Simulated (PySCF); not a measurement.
A species of formula C6H4O4 has this rotational fingerprint, computed with CAM-B3LYP/def2-SVPD in PySCF (dipole) on a GFN2-xTB geometry, gas phase:

- Rotational constants: A = 2859, B = 977.6, C = 728.5 MHz
- Dipole components: |μa| = 2.57 D, |μb| = 4.27 D, |μc| = 0.00 D
- Inertial defect: 0.00 u·Å²
- κ: -0.77

Question: Which structure is it? (One computed conformer of each.)
A. `[CH3:1][C:2](=[O:3])[O:4][c:5]1[cH:6][c:7](=[O:8])[c:9]1=[O:10]` with C1–C2–O4–C5 166°, C2–O4–C5–C6 156°
B. `[O:1]=[C:2]([OH:3])[c:4]1[cH:5][c:6](=[O:7])[cH:8][cH:9][o:10]1` with O1–C2–O3–H 0°, O1–C2–C4–C5 0°

Answer: B. It is O=C(O)c1cc(=O)cco1, an asymmetric top, point group Cs. The candidates at the same level (rigid rotor, commonest isotopes):

```csv
SMILES,A (MHz),B (MHz),C (MHz),μa (D),μb (D),μc (D),Δ (u·Å²),point group,rotor
CC(=O)Oc1cc(=O)c1=O,3490,826.1,706.1,4.81,4.75,0.89,-40.89,C1,near-prolate asymmetric top
O=C(O)c1cc(=O)cco1,2859,977.6,728.5,2.57,4.27,0.00,0.00,Cs,asymmetric top
```

`CC(=O)Oc1cc(=O)c1=O` has A 22 % too high. In the right answer the mirror of this Cs structure is the ab plane, so μc vanishes by symmetry. No structure here is proved a minimum.

Of two timed runs behind this (TDDFT CAM-B3LYP/def2-SVPD; inputs of 14 atoms), the shorter took 92 s of wall time and the longer 4.6 min, on one thread of Arm Neoverse V1 or Intel Xeon at 2.5 GHz. The hosts were shared with other jobs.
